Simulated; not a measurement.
Reactions of CH7FSSi2, SMILES `FC[SiH]([SiH3])S`.

Isolated molecules relaxed with PBE0-D4/def2-TZVP; ΔE leaves out vibrations. CBS: MP2 limit from def2 TZ/QZ plus the TZ coupled-cluster correction, frozen cores. This one scheme is used for every species. Functionals use def2-TZVPP. Each species was taken in one conformer, which may not be the lowest.

```csv
reaction,PBE0-D4 (kJ/mol),r2SCAN-D4 (kJ/mol),CCSD(T)/CBS(def2) (kJ/mol)
`FC[SiH]([SiH3])S` + HCl → `FC[SiH](S)Cl` + SiH₄,-91,-100,-100
`FC[SiH]([SiH3])S` + `C#CS[SiH3]` → `FC[SiH]([SiH3])[SiH3]` + `C#CSS`,133,137,146
`FC[SiH]([SiH3])S` + `O[SiH2]F` → `O[SiH2][SiH]([SiH3])S` + `FCF`,162,175,186
`FC[SiH]([SiH3])S` → `FC[SiH2]S` + `[SiH2]`,256,259,235
`FC[SiH]([SiH3])S` + NH₃ → `NC[SiH]([SiH3])S` + H–F,-27,-18,-30
`FC[SiH]([SiH3])S` + `NCOCF` → `NC[SiH]([SiH3])S` + `FCOCF`,-18,-16,-18
`FC[SiH]([SiH3])S` + CH₃NH₂ → `NC[SiH]([SiH3])S` + `CF`,-16,-14,-16
```

Largest T1 diagnostic: 0.014, for `[SiH2]`.

Wall-clock times of runs on species here: PBE0-D4/def2-TZVP vibrational analysis (14 runs), 0.9 s to 3.3 min each. They ran on 2 to 4 threads of various AMD EPYC and Arm Neoverse processors (where recorded). Some shared hosts; development build.
